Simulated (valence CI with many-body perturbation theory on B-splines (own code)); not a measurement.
Ac83+: calculated level list

Calculated by relativistic CI+MBPT: four valence electrons over a frozen Dirac-Fock core [He], radial functions for each j: 9 s, 9 p, 8 d, 6 f, 3 g, 1 h, with the one-electron correlation potential Σ1, the two-electron term Σ2, the three-electron term Σ3, Breit, model QED; selected CI, second order for the rest, scaled by the run's own slope (own B-spline code, finite nucleus).

The last digits are not significant, and no measured levels were compared; by estimate large intervals hold to a few tenths of a per cent, small ones and those within an open d or f shell to about a per cent.

Levels 1 to 40 of 40, with energies above the lowest level, (2s^2 2p1/2^2) J=0. "Leading %" is the weight of the configuration and term that name the level; weights of strongly mixed levels are sums over their largest components and can fall short, so below about 35 % the name and the second component can differ from the true leading terms, or belong to a minority configuration. In the jj column 3d3/2^4 stands for four electrons in 3d with j = 3/2.

| No. | Configuration | Term | J | E (× 10³ cm⁻¹) | Leading % | Leading jj | g |
| --- | --- | --- | --- | --- | --- | --- | --- |
| 1 | 2s²2p² | ³P | 0 | 0.00 | 68 | 2s^2 2p1/2^2 (100 %) |  |
| 2 | 2s²2p² | ³P | 1 | 27337 | 100 | 2s^2 2p1/2 2p3/2 (100 %) | 1.453 |
| 3 | 2s²2p² | ¹D | 2 | 27475 | 66 | 2s^2 2p1/2 2p3/2 (100 %) | 1.111 |
| 4 | 2s2p³ | ³P° | 2 | 30694 | 49 | 2s 2p1/2^2 2p3/2 (100 %) | 1.457 |
| 5 | 2s2p³ | ¹P° | 1 | 31612 | 32 | 2s 2p1/2^2 2p3/2 (100 %) | 1.108 |
| 6 | 2s²2p² | ³P | 2 | 55160 | 66 | 2s^2 2p3/2^2 (99 %) | 1.277 |
| 7 | 2s²2p² | ¹S | 0 | 55830 | 67 | 2s^2 2p3/2^2 (99 %) |  |
| 8 | 2s2p³ | ⁵S° | 2 | 57761 | 51 | 2s 2p1/2 2p3/2^2 (100 %) | 1.531 |
| 9 | 2s2p³ | ³D° | 3 | 58136 | 100 | 2s 2p1/2 2p3/2^2 (100 %) | 1.273 |
| 10 | 2s2p³ | ³P° | 0 | 58872 | 100 | 2s 2p1/2 2p3/2^2 (100 %) |  |
| 11 | 2s2p³ | ³S° | 1 | 59104 | 54 | 2s 2p1/2 2p3/2^2 (100 %) | 1.289 |
| 12 | 2s2p³ | ¹D° | 2 | 59151 | 74 | 2s 2p1/2 2p3/2^2 (100 %) | 1.025 |
| 13 | 2s2p³ | ³P° | 1 | 59204 | 65 | 2s 2p1/2 2p3/2^2 (100 %) | 1.261 |
| 14 | 2p⁴ | ³P | 2 | 62699 | 67 | 2p1/2^2 2p3/2^2 (99 %) | 1.284 |
| 15 | 2p⁴ | ¹S | 0 | 63385 | 65 | 2p1/2^2 2p3/2^2 (99 %) |  |
| 16 | 2s2p³ | ³P° | 2 | 86213 | 51 | 2s 2p3/2^3 (100 %) | 1.427 |
| 17 | 2s2p³ | ¹P° | 1 | 87123 | 35 | 2s 2p3/2^3 (100 %) | 1.129 |
| 18 | 2p⁴ | ³P | 1 | 90261 | 100 | 2p1/2 2p3/2^3 (100 %) | 1.454 |
| 19 | 2p⁴ | ¹D | 2 | 90399 | 67 | 2p1/2 2p3/2^3 (100 %) | 1.104 |
| 20 | 2p⁴ | ³P | 0 | 118420 | 66 | 2p3/2^4 (100 %) |  |
| 21 | 2s²2p3s | ³P° | 0 | 131410 | 100 | 2s^2 2p1/2 3s (100 %) |  |
| 22 | 2s²2p3s | ³P° | 1 | 131440 | 67 | 2s^2 2p1/2 3s (100 %) | 1.280 |
| 23 | 2s²2p3p | ³D | 1 | 132370 | 74 | 2s^2 2p1/2 3p1/2 (100 %) | 0.612 |
| 24 | 2s²2p3p | ³P | 0 | 132930 | 67 | 2s^2 2p1/2 3p1/2 (99 %) |  |
| 25 | 2s2p²3s | ⁵P | 1 | 134540 | 39 | 2s 2p1/2^2 3s (100 %) | 1.967 |
| 26 | 2s2p²3s | ³P | 0 | 134960 | 67 | 2s 2p1/2^2 3s (99 %) |  |
| 27 | 2s2p²3p | ³P° | 1 | 135590 | 33 | 2s 2p1/2^2 3p1/2 (100 %) | 1.300 |
| 28 | 2s2p²3p | ³P° | 0 | 135610 | 54 | 2s 2p1/2^2 3p1/2 (100 %) |  |
| 29 | 2s²2p3p | ³D | 2 | 140690 | 51 | 2s^2 2p1/2 3p3/2 (100 %) | 1.131 |
| 30 | 2s²2p3p | ³P | 1 | 140700 | 49 | 2s^2 2p1/2 3p3/2 (100 %) | 1.491 |
| 31 | 2s²2p3d | ³F° | 2 | 141350 | 75 | 2s^2 2p1/2 3d3/2 (100 %) | 0.729 |
| 32 | 2s²2p3d | ³D° | 1 | 141580 | 50 | 2s^2 2p1/2 3d3/2 (100 %) | 0.823 |
| 33 | 2s²2p3d | ³P° | 2 | 143440 | 44 | 2s^2 2p1/2 3d5/2 (92 %) | 1.292 |
| 34 | 2s²2p3d | ³F° | 3 | 143490 | 45 | 2s^2 2p1/2 3d5/2 (100 %) | 1.081 |
| 35 | 2s2p²3p | ³P° | 2 | 143870 | 35 | 2s 2p1/2^2 3p3/2 (92 %) | 1.460 |
| 36 | 2s2p²3p | ³D° | 1 | 143900 | 29 | 2s 2p1/2^2 3p3/2 (100 %) | 1.146 |
| 37 | 2s2p²3d | ³D | 1 | 144500 | 48 | 2s 2p1/2^2 3d3/2 (100 %) | 0.478 |
| 38 | 2s2p²3d | ³D | 2 | 144540 | 30 | 2s 2p1/2^2 3d3/2 (100 %) | 1.081 |
| 39 | 2s2p²3d | ³D | 3 | 146550 | 39 | 2s 2p1/2^2 3d5/2 (100 %) | 1.310 |
| 40 | 2s2p²3d | ³D | 2 | 146720 | 26 | 2s 2p1/2^2 3d5/2 (100 %) | 1.040 |

The ionisation energy to 2s²2p ²P°1/2 of the next ion comes out as 28615 eV (NIST: 28610 ± 190 eV (theoretical)). All 40 levels together are meant to be complete up to 147000 × 10³ cm⁻¹.

Run time: the calculation behind this needed 19 s of wall time on one thread of Arm Neoverse V1. The host was shared, so the time is rough.
